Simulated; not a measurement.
Stepwise reaction of `[CH3][Y]([F])[F]` with hydrogen chloride, as a gas-phase model of exchange steps in deposition or etching. ΔE in kJ/mol.

Isolated molecules relaxed with PBE0-D4/def2-TZVP; ΔE leaves out vibrations. CCSD(T)/CBS adds triple-zeta CCSD(T) − MP2 to the extrapolated MP2 energy (def2 sets, frozen cores). This one scheme is used for every species. Functionals use def2-TZVPP. B3LYP here is the variant with VWN-RPA as its local correlation; programs differ in this. Elements past krypton have def2 core potentials. For Y outer-core shells are correlated without core-valence functions, which leaves a few kJ/mol of doubt a bond.

```csv
step,reaction,PBE-D4,B3LYP-D4,ωB97M-V,CCSD(T)/CBS
1,`[CH3][Y]([F])[F]` + HCl → `[CH3][Y]([F])[Cl]` + H–F,6.0,3.5,-0.3,-6.9
2,`[CH3][Y]([F])[Cl]` + HCl → `[CH3][Y]([Cl])[Cl]` + H–F,8.4,5.7,2.9,-4.2
```

(1) By hand: ΔE of the 2 steps together at CCSD(T)/CBS.

Answers

(1) (-6.9) + (-4.2) = -11.1 kJ/mol, or -5.6 kJ/mol a step.

In ΔE the steps differ by no more than 2.7 kJ/mol. PBE-D4 differs from CCSD(T)/CBS by 12.6 to 12.9 kJ/mol a step. Isolated molecules leave out the surface, adducts and barriers. Largest T1 diagnostic: 0.015.

Wall-clock times of runs on species here (2 to 7 atoms): PBE-D4/def2-TZVPP single point (5 runs), 0.2 to 3.5 s each; PBE0-D4/def2-TZVP vibrational analysis (5 runs), 1.2 to 95 s each. They ran on 2 to 4 threads of AMD EPYC 7R13 (where recorded). Some hosts were shared, so the times are rough. The program was a development build.
